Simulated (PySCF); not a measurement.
This PySCF input asks for the NMR shieldings of SMILES CO[C](=O)[GeH2][Ge@@H]([CH3])[Cl], C₃H₉ClGe₂O₂; the geometry comes from GFN2-xTB.

```python
import basis_set_exchange as bse
import numpy as np
from pyscf import gto, dft
from pyscf.prop import nmr

atoms = """
C     3.334886   -0.623053    0.155531
O     2.064859   -0.553978   -0.492273
C     1.436504    0.616412   -0.492011
O     1.855097    1.624842    0.005684
Ge   -0.305225    0.368371   -1.408829
Ge   -2.125649   -0.141436    0.120721
C    -2.644770    1.386842    1.277198
Cl   -3.842747   -0.723004   -0.963750
H     3.939446    0.242359   -0.119816
H     3.199821   -0.634402    1.238649
H     3.803526   -1.545353   -0.177549
H    -0.601030    1.638321   -2.171620
H    -0.100774   -0.688096   -2.465744
H    -1.789140   -1.352426    1.005532
H    -2.953520    2.227533    0.659898
H    -3.472751    1.116272    1.927684
H    -1.805529    1.702288    1.890785
"""
names = dict.fromkeys(["C", "O", "Ge", "Cl", "H"], "pcSseg-1")
basis = {el: gto.basis.parse(bse.get_basis(n, elements=[el], fmt="nwchem")) for el, n in names.items()}
mol = gto.M(atom=atoms, basis=basis, charge=0, verbose=0)
mf = dft.RKS(mol, xc="PBE0")
mf.grids.level = 2
mf.grids.alignment = dft.numint.BLKSIZE   # the property module wants whole blocks of grid points
mf.conv_tol = 1e-9
mf.kernel()

calc = nmr.RKS(mf)   # GIAO
C = mf.mo_coeff
Co = C[:, mf.mo_occ > 0]
resp = mf.gen_response(singlet=True, hermi=2)
def vind(x):   # induced exchange potential for any number of trial vectors
    d = np.einsum("pi,xij,qj->xpq", C, 2 * x.reshape(-1, C.shape[1], Co.shape[1]), Co, optimize=True)
    return np.einsum("xpq,pi,qj->xij", resp(d - d.transpose(0, 2, 1)), C, Co, optimize=True).ravel()
mo1, _ = nmr.rhf.solve_mo1(calc, with_cphf=vind)
sigma = calc.kernel(mo1)
for i, s in enumerate(sigma):   # ppm
    print("%2d %-2s %9.2f" % (i, mol.atom_pure_symbol(i), np.trace(s) / 3))
```

Task: What are the results?

Result: 
```
 0 C     134.53
 1 O     113.32
 2 C       2.70
 3 O    -171.35
 4 Ge   1590.84
 5 Ge   1324.80
 6 C     179.34
 7 Cl   1013.03
 8 H      27.24
 9 H      28.16
10 H      28.05
11 H      27.65
12 H      27.36
13 H      25.80
14 H      30.63
15 H      30.57
16 H      31.11
```

These numbers come from an equivalent density-fitted implementation of the same equations, which agrees with the script to about 0.01 ppm for H and up to a few tenths of a ppm for heavy atoms, so last digits may differ.

Relativistic effects, spin–orbit coupling among them, are left out; they matter for Ge and for the light atoms bonded to it.

Size and cost of the density-fitted run: 236 basis functions, 110 s wall time on 1 thread of an Arm Neoverse N1, shared host; peak memory 1.1 GiB.
